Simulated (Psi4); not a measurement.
Input for Psi4:
```
memory 2 GB

molecule {
1 3
F     0.00000000    0.00000000    0.00000000
}

set {
  basis def2-sv(p)
  reference uks
}

energy('pbe')
print_variables()
```

Q: What does this run give for the total energy, number of basis functions?

A: 
```yaml
total_energy: -98.899354 Ha
number_of_basis_functions: 14
```

These values belong to the state on which the SCF converged, which isn't shown to be the lowest.
